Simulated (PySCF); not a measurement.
H3AsF2OSi, singlet, at a GFN2-xTB geometry.

Input for PySCF:
```python
from pyscf import gto, scf, solvent

mol = gto.Mole()
mol.atom = '''
    O    -1.18046644    1.71359913   -0.22047765
    Si   -0.79410617    0.16229506   -0.05507743
    F    -1.50303872   -0.66550527   -1.23869964
    F    -1.62116500   -0.43509076    1.18917118
    As    1.43444849   -0.28857800    0.10511148
    H    -2.08859931    2.00427760   -0.29539114
    H     1.68697786    0.93546871    0.93758555
    H     1.74387264    0.50776778   -1.13021211
'''
mol.basis = '6-31g'
mol.verbose = 4
mol.build()

mf = scf.RHF(mol)
mf = mf.PCM()
mf.with_solvent.method = 'IEF-PCM'
mf.with_solvent.eps = 46.826
mf.with_solvent.lebedev_order = 41
mf.kernel()
```

### Question
Predict the HOMO-LUMO gap from HF/6-31G, IEF-PCM(dimethylsulfoxide) (PySCF).

### Answer
14.14 eV

### Question
Give the number of basis functions at the level HF/6-31G, IEF-PCM(dimethylsulfoxide).

### Answer
73

### Question
What dipole moment does HF/6-31G, IEF-PCM(dimethylsulfoxide) give?

### Answer
2.94 D

### Question
Give the Mulliken (on the basis functions themselves) charges in atom order at the level HF/6-31G, IEF-PCM(dimethylsulfoxide).

### Answer
O1 -1.00, Si2 1.72, F3 -0.60, F4 -0.60, As5 0.07, H6 0.51, H7 -0.05, H8 -0.05
